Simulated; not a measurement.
All values below come from frozen-core CCSD(T)/cc-pVTZ // M06-2X/def2-TZVP run with an electronic-structure code.

Input:
```yaml
crystal:
  periodic: [false, false, false]
  atoms:
    - { symbol: N, position_ang: [0.462705, 0.232168, -0.088659] }
    - { symbol: C, position_ang: [-0.651419, -0.333006, 0.126671] }
    - { symbol: O, position_ang: [-1.635054, -0.832037, 0.316512] }
    - { symbol: H, position_ang: [1.274592, -0.322427, -0.36427] }
    - { symbol: H, position_ang: [0.553141, 1.244089, 0.01404] }
basis:
  gaussian: { orbitals: cc-pVTZ }
correlation:
  method: ccsd_t
total_charge: 1
```

Output:

```
WARN dft: RAYON_NUM_THREADS=2 ignored (pool sized by the plan → 2); use --threads N
Functional definition: HF
693 factors; integrals over basis functions are off by at most 1.2e-3 eV
mean field evaluation 1: about -4570.6415 eV, gradient 5.0e1 eV
mean field evaluation 2: about -4570.6437 eV, gradient 5.1e1 eV
mean field evaluation 4: about -4574.8594 eV, gradient 5.3e0 eV
mean field evaluation 8: about -4574.9302 eV, gradient 5.4e-1 eV
mean field evaluation 16: about -4574.8551 eV, gradient 5.3e0 eV
mean field -4574.93206051 eV, -168.1256522235 hartree, gradient 5.3e-6 eV, S^2 0.000000; 0 other end points of the search recorded, 0 dependent functions left out
3 core orbitals not correlated
reference -4574.93206051 eV, -168.1256522235 hartree; 8, 8 occupied and 107, 107 virtual orbitals, 693 factors
second order -15.45017527 eV of doubles, -0.00000000 eV of singles
cycle   1  -15.00294327 eV  change    4.5e-1 eV  update   1.0e-1
cycle   2  -15.43756692 eV  change   -4.3e-1 eV  update   3.4e-2
cycle   3  -15.54887320 eV  change   -1.1e-1 eV  update   1.5e-2
cycle   4  -15.53659816 eV  change    1.2e-2 eV  update   3.5e-3
cycle   5  -15.53529396 eV  change    1.3e-3 eV  update   1.2e-3
cycle   6  -15.53623326 eV  change   -9.4e-4 eV  update   4.1e-4
cycle   7  -15.53600839 eV  change    2.2e-4 eV  update   1.5e-4
cycle   8  -15.53603421 eV  change   -2.6e-5 eV  update   5.8e-5
cycle   9  -15.53604384 eV  change   -9.6e-6 eV  update   1.7e-5
perturbative correction -0.70603749 eV, -0.0259463992 hartree
Total energy: -4591.17414184 eV, -168.7225377030 hartree
```

Cost: about 18 core-seconds (a rough figure).
